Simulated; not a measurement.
Q: Excited configurations of Hs III: one electron is placed in a higher orbital outside [Rn] 5f14 6d4 7s1. The ground configuration is [Rn] 5f14 6d5 7s1. All-electron calculation, scalar-relativistic Kohn-Sham, PBEsol, spin-polarised, spherical densities, finite nucleus; open shells are filled with parallel spins first (spin-orbit coupling, left out, can overturn this in heavy ions); Fermi nuclear charge, rms radius 5.97 fm (estimated from 0.836 A^(1/3) + 0.57 fm). Program: a radial shooting solver on a logarithmic mesh with Libxc functionals. Excitation = E - E(ground); binding = E(ion) - E, where the ion is the core of charge +3; n* = 3/sqrt(2 binding) in atomic units, and the quantum defect is n - n*.

| outer orbital | excitation (eV) | binding (eV) | n* | quantum defect | eigenvalue (eV) | <r> (bohr) |
|---|---|---|---|---|---|---|
| 6f | 20.872 | 8.964 | 3.696 | 2.304 | -6.788 | 4.637 |
| 7p | 10.442 | 19.394 | 2.513 | 4.487 | -16.195 | 3.192 |
| 7f | 23.887 | 5.950 | 4.537 | 2.463 | -4.924 | 8.645 |

Estimate the row for 7d.

A: excitation (eV) 18.882; binding (eV) 10.955; n* 3.343; quantum defect 3.657; eigenvalue (eV) -9.062; <r> (bohr) 4.882. The Delta-SCF ionisation energy is 29.837 eV (NIST Atomic Spectra Database: 29.3 eV, semi-empirical). Self-interaction in the functional shifts the binding energies and quantum defects, so they are the method's values and not measured ones. Open shells are spherical and high-spin; term and fine-structure splittings are not resolved. Spin-orbit splitting is averaged out at the scalar-relativistic level.

Cost: 6 timed runs behind this took 0.38 to 0.44 s of wall time each (median 0.41 s), on one thread (processor not recorded).
